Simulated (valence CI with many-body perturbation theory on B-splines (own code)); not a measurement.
E1 line list for Rn LXXX

Method: relativistic CI+MBPT: five valence electrons over a frozen Dirac-Fock core [He], a basis of 11 s, 11 p, 10 d, 8 f, 5 g, 2 h functions for each j, with the one-electron correlation potential Σ1, the two-electron term Σ2, the three-electron term Σ3, Breit, model QED; selected CI, second order for the rest, scaled by the run's own slope (own B-spline code, finite nucleus).

The last digits are not significant, and no measured levels were compared; by estimate large intervals hold to a few tenths of a per cent, small ones and those within an open d or f shell to about a per cent. Among the levels kept, up to 7900 cm⁻¹ of a level comes from second order outside the variational space, and about a tenth of that is noise between levels of different J, which matters for small intervals.

Lines 51 to 100 of 600 in falling wavelength, among levels below 19577 eV, chosen from the strongest by gf and those to the six lowest levels. Wavelengths and rates use the calculated energies. Electric multipoles are in the length gauge, E1 and E2 with the static RPA response of the core. Weak lines are less certain than strong ones. Lines between different terms over intervals too small for the method are left out, as are lines whose strength nearly cancels. The highest levels of a list are the least certain.

Levels are named by their leading jj configuration (3d3/2^4 stands for four electrons in 3d with j = 3/2), which in mixed levels can hold well under half, so a name can repeat and another be missing. Letters in brackets count levels of one name in rising energy.

| λ vac (nm) | Upper | Lower | A (s⁻¹) | S (a.u.) with core polarisation | S without |
| --- | --- | --- | --- | --- | --- |
| 2.940 | (2s 2p1/2^2 2p3/2^2) J=5/2 | (2s^2 2p1/2 2p3/2^2) J=5/2 | 3.07e+10 | 2.31e-03 | 2.31e-03 |
| 2.888 | (2p1/2^2 2p3/2^2 3p3/2) J=7/2 | (2s 2p1/2 2p3/2^2 3p3/2) J=5/2 [c] | 1.08e+11 | 1.03e-02 | 1.03e-02 |
| 2.792 | (2s 2p1/2^2 2p3/2^2) J=5/2 | (2s^2 2p1/2 2p3/2^2) J=3/2 | 4.36e+10 | 2.81e-03 | 2.82e-03 |
| 2.556 | (2s 2p1/2^2 2p3/2^2) J=1/2 | (2s^2 2p1/2 2p3/2^2) J=1/2 | 1.03e+11 | 1.70e-03 | 1.70e-03 |
| 2.234 | (2s 2p1/2^2 2p3/2^2) J=3/2 | (2s^2 2p1/2 2p3/2^2) J=5/2 | 1.21e+11 | 2.66e-03 | 2.67e-03 |
| 2.148 | (2s 2p1/2^2 2p3/2^2) J=3/2 | (2s^2 2p1/2 2p3/2^2) J=3/2 | 3.61e+10 | 7.07e-04 | 7.08e-04 |
| 1.343 | (2s 2p1/2 2p3/2^2 3d3/2) J=5/2 [e] | (2s 2p1/2 2p3/2^2 3p1/2) J=3/2 [d] | 2.46e+12 | 1.76e-02 | 1.76e-02 |
| 1.341 | (2s 2p1/2 2p3/2^2 3d3/2) J=3/2 [e] | (2s 2p1/2 2p3/2^2 3p1/2) J=1/2 [c] | 1.44e+12 | 6.83e-03 | 6.83e-03 |
| 1.340 | (2s^2 2p1/2 2p3/2 3d3/2) J=5/2 [b] | (2s^2 2p1/2 2p3/2 3p1/2) J=3/2 [b] | 2.43e+12 | 1.73e-02 | 1.73e-02 |
| 1.339 | (2s 2p1/2 2p3/2^2 3d3/2) J=7/2 [b] | (2s 2p1/2 2p3/2^2 3p1/2) J=5/2 [b] | 1.88e+12 | 1.79e-02 | 1.79e-02 |
| 1.332 | (2s^2 2p1/2 2p3/2 3d3/2) J=3/2 [b] | (2s^2 2p1/2 2p3/2 3p1/2) J=3/2 [b] | 2.62e+12 | 1.22e-02 | 1.22e-02 |
| 1.331 | (2s 2p1/2 2p3/2^2 3d3/2) J=5/2 [b] | (2s 2p1/2 2p3/2^2 3p1/2) J=5/2 [b] | 2.94e+12 | 2.05e-02 | 2.05e-02 |
| 1.331 | (2s 2p1/2 2p3/2^2 3d3/2) J=3/2 [f] | (2s 2p1/2 2p3/2^2 3p1/2) J=3/2 [d] | 1.74e+12 | 8.11e-03 | 8.11e-03 |
| 1.321 | (2s 2p1/2 2p3/2^2 3d3/2) J=1/2 [d] | (2s 2p1/2 2p3/2^2 3p1/2) J=1/2 [c] | 2.16e+12 | 4.90e-03 | 4.90e-03 |
| 1.321 | (2s 2p1/2 2p3/2^2 3d3/2) J=3/2 [b] | (2s 2p1/2 2p3/2^2 3p1/2) J=5/2 [b] | 3.77e+12 | 1.72e-02 | 1.72e-02 |
| 1.320 | (2s^2 2p3/2^2 3d5/2) J=9/2 | (2s 2p1/2 2p3/2^2 3s) J=7/2 | 8.12e+11 | 9.22e-03 | 9.22e-03 |
| 1.320 | (2s 2p1/2 2p3/2^2 3p3/2) J=3/2 [a] | (2s 2p1/2 2p3/2^2 3s) J=5/2 [b] | 1.81e+12 | 8.23e-03 | 8.23e-03 |
| 1.318 | (2s 2p1/2 2p3/2^2 3p3/2) J=5/2 [a] | (2s 2p1/2 2p3/2^2 3s) J=3/2 [a] | 2.76e+12 | 1.87e-02 | 1.87e-02 |
| 1.314 | (2s 2p1/2 2p3/2^2 3p3/2) J=7/2 [b] | (2s 2p1/2 2p3/2^2 3s) J=5/2 [b] | 2.40e+12 | 2.15e-02 | 2.15e-02 |
| 1.314 | (2s^2 2p1/2 2p3/2 3d3/2) J=1/2 [b] | (2s^2 2p1/2 2p3/2 3p1/2) J=3/2 [b] | 3.22e+12 | 7.22e-03 | 7.22e-03 |
| 1.308 | (2s 2p1/2 2p3/2^2 3p3/2) J=3/2 [e] | (2s 2p1/2 2p3/2^2 3s) J=1/2 [c] | 2.60e+12 | 1.15e-02 | 1.15e-02 |
| 1.307 | (2s^2 2p1/2 2p3/2 3d3/2) J=5/2 [a] | (2s^2 2p1/2 2p3/2 3p1/2) J=5/2 | 8.73e+11 | 5.78e-03 | 5.78e-03 |
| 1.305 | (2s 2p1/2 2p3/2^2 3p3/2) J=1/2 [a] | (2s 2p1/2 2p3/2^2 3s) J=3/2 [a] | 5.98e+12 | 1.31e-02 | 1.31e-02 |
| 1.305 | (2s 2p1/2 2p3/2^2 3p3/2) J=1/2 [c] | (2s 2p1/2 2p3/2^2 3s) J=1/2 [c] | 4.99e+12 | 1.09e-02 | 1.09e-02 |
| 1.303 | (2p1/2^2 2p3/2^2 3p3/2) J=5/2 | (2p1/2^2 2p3/2^2 3s) J=3/2 | 2.82e+12 | 1.85e-02 | 1.85e-02 |
| 1.303 | (2s 2p1/2^2 2p3/2 3d3/2) J=5/2 [a] | (2s 2p1/2^2 2p3/2 3p1/2) J=3/2 [a] | 2.04e+12 | 1.34e-02 | 1.34e-02 |
| 1.302 | (2s 2p1/2^2 2p3/2 3d3/2) J=5/2 [a] | (2s 2p1/2^2 2p3/2 3p1/2) J=5/2 | 2.34e+12 | 1.53e-02 | 1.53e-02 |
| 1.302 | (2p1/2^2 2p3/2^2 3p3/2) J=1/2 | (2p1/2^2 2p3/2^2 3s) J=3/2 | 5.95e+12 | 1.30e-02 | 1.30e-02 |
| 1.300 | (2s 2p1/2^2 2p3/2 3p3/2) J=3/2 [a] | (2s 2p1/2^2 2p3/2 3s) J=3/2 [a] | 4.69e+12 | 2.03e-02 | 2.03e-02 |
| 1.300 | (2s 2p1/2^2 2p3/2 3d3/2) J=3/2 [b] | (2s 2p1/2^2 2p3/2 3p1/2) J=3/2 [b] | 1.86e+12 | 8.05e-03 | 8.05e-03 |
| 1.298 | (2s 2p1/2^2 2p3/2 3d3/2) J=3/2 [b] | (2s 2p1/2^2 2p3/2 3p1/2) J=1/2 | 2.39e+12 | 1.03e-02 | 1.03e-02 |
| 1.297 | (2s^2 2p1/2 2p3/2 3p3/2) J=3/2 [a] | (2s^2 2p1/2 2p3/2 3s) J=3/2 [b] | 3.07e+12 | 1.32e-02 | 1.32e-02 |
| 1.296 | (2s 2p1/2 2p3/2^2 3p3/2) J=7/2 [c] | (2s 2p1/2 2p3/2^2 3s) J=5/2 [c] | 6.24e+12 | 5.36e-02 | 5.36e-02 |
| 1.296 | (2s 2p1/2 2p3/2^2 3d3/2) J=5/2 [a] | (2s 2p1/2 2p3/2^2 3p1/2) J=5/2 [a] | 2.38e+12 | 1.53e-02 | 1.53e-02 |
| 1.296 | (2s^2 2p3/2^2 3d3/2) J=7/2 | (2s^2 2p3/2^2 3p1/2) J=5/2 | 4.44e+12 | 3.81e-02 | 3.81e-02 |
| 1.295 | (2s 2p1/2 2p3/2^2 3p3/2) J=5/2 [c] | (2s 2p1/2 2p3/2^2 3s) J=3/2 [d] | 3.69e+12 | 2.37e-02 | 2.37e-02 |
| 1.294 | (2s^2 2p3/2^2 3d3/2) J=3/2 [a] | (2s^2 2p3/2^2 3p1/2) J=3/2 | 3.46e+12 | 1.48e-02 | 1.48e-02 |
| 1.294 | (2s^2 2p3/2^2 3p3/2) J=5/2 | (2s^2 2p3/2^2 3s) J=3/2 | 3.07e+12 | 1.97e-02 | 1.97e-02 |
| 1.294 | (2s 2p1/2^2 2p3/2 3d3/2) J=5/2 [b] | (2s 2p1/2^2 2p3/2 3p1/2) J=3/2 [b] | 4.48e+12 | 2.87e-02 | 2.87e-02 |
| 1.294 | (2s^2 2p3/2^2 3d3/2) J=5/2 | (2s^2 2p3/2^2 3p1/2) J=5/2 | 2.35e+12 | 1.51e-02 | 1.51e-02 |
| 1.294 | (2s 2p1/2 2p3/2^2 3d3/2) J=5/2 [c] | (2s 2p1/2 2p3/2^2 3p1/2) J=5/2 [c] | 7.57e+11 | 4.85e-03 | 4.85e-03 |
| 1.293 | (2s^2 2p3/2^2 3p3/2) J=1/2 | (2s^2 2p3/2^2 3s) J=3/2 | 6.47e+12 | 1.38e-02 | 1.38e-02 |
| 1.293 | (2s 2p1/2^2 2p3/2 3d3/2) J=3/2 [a] | (2s 2p1/2^2 2p3/2 3p1/2) J=3/2 [a] | 3.57e+12 | 1.52e-02 | 1.52e-02 |
| 1.292 | (2s^2 2p1/2^2 3d3/2) J=3/2 | (2s^2 2p1/2^2 3p1/2) J=1/2 | 4.45e+12 | 1.90e-02 | 1.90e-02 |
| 1.292 | (2s^2 2p3/2^2 3d3/2) J=5/2 | (2s^2 2p3/2^2 3p1/2) J=3/2 | 2.07e+12 | 1.32e-02 | 1.32e-02 |
| 1.291 | (2s^2 2p3/2^2 3d3/2) J=3/2 [b] | (2s^2 2p3/2^2 3p1/2) J=1/2 | 4.34e+12 | 1.85e-02 | 1.85e-02 |
| 1.291 | (2s 2p1/2 2p3/2^2 3d3/2) J=7/2 [c] | (2s 2p1/2 2p3/2^2 3p1/2) J=5/2 [c] | 4.41e+12 | 3.75e-02 | 3.75e-02 |
| 1.291 | (2s^2 2p1/2 2p3/2 3d3/2) J=3/2 [a] | (2s^2 2p1/2 2p3/2 3p1/2) J=3/2 [a] | 1.73e+12 | 7.36e-03 | 7.36e-03 |
| 1.291 | (2s 2p1/2 2p3/2^2 3p3/2) J=1/2 [b] | (2s 2p1/2 2p3/2^2 3s) J=3/2 [c] | 2.12e+12 | 4.50e-03 | 4.50e-03 |
| 1.291 | (2s^2 2p1/2 2p3/2 3d3/2) J=5/2 [a] | (2s^2 2p1/2 2p3/2 3p1/2) J=3/2 [a] | 3.52e+12 | 2.24e-02 | 2.24e-02 |

A run of the calculation behind this needed 2.1 min of wall time on one thread of Arm Neoverse V2. The host was shared, so the time is rough.
